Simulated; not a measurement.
Potential energy curve for Al₂, singlet (an excited spin state: the ground state is a triplet).

Levels: FCI = full CI/aug-cc-pVDZ, frozen core; RCCSDT = CCSDT on RHF/aug-cc-pVDZ, frozen core run with an electronic-structure code; RMP2 = unnamed code with MP2 on RHF/aug-cc-pVDZ, frozen core; RCCSD = CCSD on RHF/aug-cc-pVDZ, frozen core; RCCSD(T) = CCSD(T) on RHF/aug-cc-pVDZ, frozen core run with an electronic-structure code.

Energies are in kJ/mol, each relative to the lowest point of its own curve between 2.73 and 3.52 Å, where full CI is lowest.

```tsv
R / Å	FCI	RCCSDT	RMP2	RCCSD	RCCSD(T)
2.73	(withheld)	11.2	13.5	12.3	12.5
2.87	(withheld)	2.6	3.0	2.6	2.9
3.06	0.0	0.0	0.0	0.0	0.0
3.29	5.8	5.6	7.0	6.5	5.7
3.52	16.1	16.0	20.3	18.3	16.5
3.87	34.4	34.5	(withheld)	39.8	35.7
4.30	54.7	55.1	(withheld)	(withheld)	57.1
4.73	69.5	70.2	105.5	(withheld)	72.4
5.30	81.0	—	135.0	—	—
```

Question: What belongs in the gaps?

Answer: 
- 2.73, FCI: 9.5
- 2.87, FCI: 2.0
- 3.87, RMP2: 45.5
- 4.30, RMP2: 77.2
- 4.30, RCCSD: 65.2
- 4.73, RCCSD: 85.8

A dash means that the run gave no value there, or that the column was ended at a point which the program doubted or which failed a test of continuity chosen for this set; such a test can also cut sound points.

The scan ran from 1.74 to 8.18 Å; beyond the distances shown full CI changes its symmetry label. Also computed but left out beside FCI, since their determinant holds another spin at the minimum (<S²> over 0.7 above the pure value): UMP2, UCCSD, UCCSD(T), UKS-B3LYP, UKS-BLYP. The T1 diagnostic of CCSD on the restricted reference of RCCSDT, RMP2, RCCSD, RCCSD(T) exceeds 0.045 at 5.30 Å. The restricted form behind RMP2 keeps the bonding electrons paired and can't separate into open-shell fragments.
